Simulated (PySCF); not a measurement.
C2H9AlO, neutral, multiplicity 1. Atoms are numbered in the order given.

```xyz
13

Al    -1.5514    -0.0268     0.0000
H     -1.8850     0.7090     1.3793
H     -1.8850     0.7090    -1.3793
H     -1.6189    -1.6286     0.0000
C      1.1659    -0.0488    -1.2011
O      0.4406     0.2266     0.0000
C      1.1659    -0.0488     1.2011
H      1.4050    -1.1233    -1.2675
H      0.5221     0.2440    -2.0392
H      2.0932     0.5451    -1.2135
H      2.0932     0.5451     1.2135
H      1.4050    -1.1233     1.2675
H      0.5221     0.2440     2.0392
```

Coordinates come from a B3LYP-D3(BJ)/def2-SVP optimisation. The structure was generated by enumeration; whether it is a known compound was not checked.

All values below come from PySCF with HF/pcSseg-1.

GIAO shieldings, no solvent; atoms alike by connectivity are averaged. δ = σ(ref) − σ: ¹H against TMS (σ = 31.99 ppm); ¹³C against TMS (σ = 192.6 ppm); ¹⁷O against H2O (σ = 333.0 ppm), references at their B3LYP-D3(BJ)/def2-TZVP geometries, non-relativistic.

```tsv
atoms	nucleus	count	δ (ppm)
H2, H3, H4	¹H	3	4.00
H8, H9, H10, H11, H12, H13	¹H	6	[?]
C5, C7	¹³C	2	59.4
O6	¹⁷O	1	[?]
```

**Question.** Some entries are withheld; supply them. (An estimate is asked for; the answer gives what the named calculation found.)

**Answer.** 
- H8, H9, H10, H11, H12, H13, δ (ppm): 3.88
- O6, δ (ppm): -25.5
